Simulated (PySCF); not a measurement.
Cartesian coordinates in Å; atom numbers follow the order of the lines, from 1:
```xyz
10

B     0.000    0.005   -2.085
N    -0.001    0.001   -0.554
C     0.000   -0.002    0.597
C     0.000   -0.005    2.043
H    -1.033   -0.039    2.419
H     0.487    0.905    2.422
H     0.545   -0.884    2.417
H     1.178    0.008   -2.419
H    -0.589    1.025   -2.418
H    -0.587   -1.014   -2.423
```

PySCF calculation with σ from GIAO-KT2/pcSseg-1 and geometry from PBE0-D3(BJ)/def2-SVP; one computed conformer, no solvent, non-relativistic, one averaged value for each set of equivalent atoms.

Shifts are taken against calculated references (same method and geometry level): 13C (183.22 ppm) and 1H (31.18 ppm) vs TMS; 11B (99.90 ppm) against BF3·OEt2; NH3 for 15N (264.30 ppm).

```
    atoms  nucleus  count  δ (ppm)
       N2      15N      1    224.1
       B1      11B      1    -36.7
       C4      13C      1        ?
       C3      13C      1        ?
 H5/H6/H7       1H      3     2.21
H8/H9/H10       1H      3     2.28
```

Question: Fill in the missing shifts.

Answer: 
- C3: 102.2 ppm, carbon bonded to C, N
- C4: 2.9 ppm, carbon bonded to C, 3 H

Hydrogens on boron are broadened and split by 11B (spin 3/2, 80 %) and 10B (spin 3). Shifts are as computed. Against solution values, carbons near 30 ppm lie about +2 ppm off and those near 130 ppm about -5 ppm. Of 1211 compounds with measured shifts, 218 miss one by over three times the rms of a fit or turn the order of signals round; such compounds aren't used in these exercises. Experimental scales use liquid or dissolved standards, which lie at an offset from isolated NH3 (liquid NH3: subtract about 20 ppm). Unscaled 15N shifts of sp2 nitrogen come out 20 to 40 ppm too high even then.

Run time: the KT2/pcSseg-1 NMR shielding run behind this (10 atoms in its input) took 6 s (wall time) on one thread (processor not recorded).
